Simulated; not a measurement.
Consider the ligand exchange at a B–O bond: `OB[SiH3]` + CH₃OH → `COB[SiH3]` + H₂O.

Gas-phase electronic energies from the program, PBE0-D4/def2-TZVP geometries. CCSD(T)/CBS adds triple-zeta CCSD(T) − MP2 to the extrapolated MP2 energy (def2 sets, frozen cores). This one scheme is used for every species. Functionals use def2-TZVPP. B3LYP here is the variant with VWN-RPA as its local correlation; programs differ in this. One conformer a species, not always the lowest.

`OB[SiH3]`:

Z-matrix (Å, degrees):
```
Si
B 1 2.027
H 1 1.492 2 109.6
H 1 1.488 2 113.7 3 -121.5
H 1 1.492 2 109.6 3 117.0
O 2 1.350 1 119.4 3 121.3
H 2 1.206 1 121.4 3 -58.6
H 6 0.962 2 113.7 1 -180.0
```

CH₃OH:

```xyz
6

C     0.349    0.060   -0.036
O    -0.980   -0.151   -0.453
H     0.951    0.185   -0.937
H     0.751   -0.792    0.527
H     0.458    0.965    0.574
H    -1.529   -0.266    0.325
```

`COB[SiH3]`:

```xyz
11

C     1.268   -1.650    0.456
O     0.266   -0.849   -0.143
B     0.037    0.419    0.230
Si   -1.426    1.468   -0.696
H     1.968   -1.971   -0.317
H     0.797   -2.533    0.892
H     1.803   -1.095    1.232
H     0.712    0.898    1.110
H    -2.444    1.907    0.303
H    -0.858    2.706   -1.305
H    -2.123    0.700   -1.764
```

H₂O:

```xyz
3

O     0.365   -0.132    0.027
H     0.080    0.764   -0.165
H    -0.445   -0.633    0.138
```

**Question.** Is it downhill or uphill in electronic energy at CCSD(T)/CBS, and by how much? (Best estimate.)

**Answer.** Computed: Downhill: ΔE = -13.7 kJ/mol.

**Question.** What do these levels give: B97M-V, B3LYP-D4, r2SCANh-D4, BLYP, r2SCAN0, MP2/def2-QZVPP? (Best estimate.)

**Answer.** The program gave: B97M-V -9.2, B3LYP-D4 -10.8, r2SCANh-D4 -9.6, BLYP -7.0, r2SCAN0 -8.3, MP2/def2-QZVPP -14.2 kJ/mol.

Largest T1 diagnostic among the species: 0.014.

Leaving LDA and LC-ωPBE aside and taking each functional with its dispersion term where it has one, the values, not all of them listed here, spread over 3.3 kJ/mol, from BLYP-D4 to ωB97X-V. LDA lies −4.6 kJ/mol from PBE without D4. In def2-TZVPP, CCSD(T) changes the Hartree–Fock value by −8.2 kJ/mol (the triples alone add −1.5 kJ/mol) and MP2 changes it by −9.3 kJ/mol.

Wall times of runs on species here (3 to 11 atoms): BLYP-D4/def2-TZVPP single point (4 runs), 0.2 to 2.2 s each; B3LYP-D4/def2-TZVPP single point (4 runs), 0.25 to 4.3 s each; r2SCANh-D4/def2-TZVPP single point (4 runs), 0.4 to 3.9 s each; PBE0-D4/def2-TZVP relaxation (4 runs), 0.8 to 19 s each; MP2/def2-QZVPP single point (2 runs), 11 to 19 s each; CCSD(T)/def2-QZVPP single point (2 runs), 1.4 to 87 s each. They ran on 2 threads of Arm Neoverse V1 or Intel Xeon Platinum 8488C (where recorded). Some hosts were shared, so the times are rough. The program was a development build.
